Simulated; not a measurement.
A set of 12 reactions (group exchange), with CCSD(T)/CBS values in kJ/mol:

```json
{"reaction": "`[BH2][AlH][BH]O` + `COC` → `[BH2][AlH][CH2]OC` + `BO`", "ΔE": "-11.4"}
{"reaction": "`CCCCl` + `C=N[SiH2]F` → `C=N[SiH](F)CCl` + `CC`", "ΔE": "-27.2"}
{"reaction": "`CC1C=COC1` + `[AlH3]` → `[AlH2][CH]1C=COC1` + CH₄", "ΔE": "-41.9"}
{"reaction": "`BCB[SiH2]F` + `O[SiH2]I` → `O[SiH](I)[SiH2]F` + `BCB`", "ΔE": "-8.7"}
{"reaction": "`[CH3][Al]([F])[CH2]O` + `BC` → `C[BH][Al]([CH3])[F]` + CH₃OH", "ΔE": "8.1"}
{"reaction": "`[CH3][Ga]([Cl])[I]` + `C#N` → `[CH3][Ga]([Cl])[C]#N` + HI", "ΔE": "94.2"}
{"reaction": "`[F][Sb]([Cl])[Cl]` + SiH₄ → `[F][Sb]([SiH3])[Cl]` + HCl", "ΔE": "72.3"}
{"reaction": "`O=CO[SiH2][SiH3]` + `C=CI` → `[SiH3]/C=C/I` + `O=CO[SiH3]`", "ΔE": "-6.4"}
{"reaction": "`B[SiH](F)[SeH]` + `B1C[SiH2]1` → `[SeH][SiH]1BC1` + `B[SiH2]F`", "ΔE": "11.4"}
{"reaction": "`N=[CH][AlH][OH]` + `C#CS` → `[OH][AlH][C]#CS` + `C=N`", "ΔE": "-82.8"}
{"reaction": "`[OH][GeH2][GeH2][F]` + `C1=CC1` → `[F][GeH2][C]1=CC1` + `[OH][GeH3]`", "ΔE": "5.6"}
{"reaction": "`OB1CN1` + CH₄ → `CB1CN1` + H₂O", "ΔE": "93.1"}
```

Computed with an electronic-structure code on PBE0-D4/def2-TZVP structures; ΔE is electronic, products minus reactants. CCSD(T)/CBS adds triple-zeta CCSD(T) − MP2 to the extrapolated MP2 energy (def2 sets, frozen cores). This one scheme is used for every species. DFT in def2-TZVPP. B3LYP here is the variant with VWN-RPA as its local correlation; programs differ in this. Elements past krypton have def2 core potentials. For Ga, Ge, I, Sb, Se outer-core shells are correlated without core-valence functions, which leaves a few kJ/mol of doubt a bond. Scalar relativity is left out up to krypton. Each species was taken in one conformer, which may not be the lowest. Close contacts that the SMILES don't draw, and that count in the energies: Se···B 2.25 Å in `B[SiH](F)[SeH]`.

Q: Give the mean, mean absolute and largest difference (level minus CCSD(T)/CBS, kJ/mol) for: PBE-D4, r2SCAN-D4, PBE0-D4, ωB97M-V, r2SCAN, B3LYP, HF/def2-TZVPP, MP2/def2-TZVPP, SCS-MP2/def2-TZVPP, CCSD(T)/def2-TZVPP, MP2/def2-QZVPP, HF/CBS(def2), MP2/CBS(def2), CCSD/CBS(def2). (Best estimate.)

A: Computed: 
```csv
level,mean,mean absolute,largest
PBE-D4,1.3,8.0,25.0
r2SCAN-D4,0.4,6.7,-16.1
PBE0-D4,1.0,5.4,15.7
ωB97M-V,1.0,4.1,7.1
r2SCAN,0.6,6.6,-16.2
B3LYP,2.2,4.2,12.1
HF/def2-TZVPP,1.5,14.3,-49.9
MP2/def2-TZVPP,-1.4,4.7,-9.7
SCS-MP2/def2-TZVPP,-0.7,5.1,-10.1
CCSD(T)/def2-TZVPP,-0.7,2.6,-8.9
MP2/def2-QZVPP,-0.9,4.6,-9.5
HF/CBS(def2),1.7,14.8,-50.7
MP2/CBS(def2),-0.6,4.9,-8.8
CCSD/CBS(def2),0.5,2.0,-7.5
```

The largest T1 diagnostic in the set is 0.016, for `O=CO[SiH2][SiH3]` (customary mark 0.02).

CCSD(T)/CBS is a level of theory with its own doubt, and the functionals carry their triple-zeta basis error, so these figures describe this set and don't rank the functionals.

Wall-clock times of runs on species here (2 to 14 atoms): PBE-D4/def2-TZVPP single point (47 runs), 0.25 to 12 s each on 2 to 4 threads; r2SCAN-D4/def2-TZVPP single point (47 runs), 0.45 to 20 s each on 2 to 4 threads; wB97M-V/def2-TZVPP single point (47 runs), 0.55 to 26 s each on 2 to 4 threads; CCSD(T)/def2-QZVPP single point (14 runs), 0.95 s to 4.8 min each on 2 to 4 threads, plus one NVIDIA H100 GPU for one of the runs; PBE0-D4/def2-TZVP relaxation (47 runs), 0.65 s to 2.2 min each on 2 to 4 threads; PBE0-D4/def2-TZVP vibrational analysis (39 runs), 0.8 s to 4.1 min each on 2 to 4 threads. They ran on various AMD EPYC, Arm Neoverse and Intel Xeon processors (where recorded). Some hosts and some GPUs were shared, so the times are rough. The program was a development build.
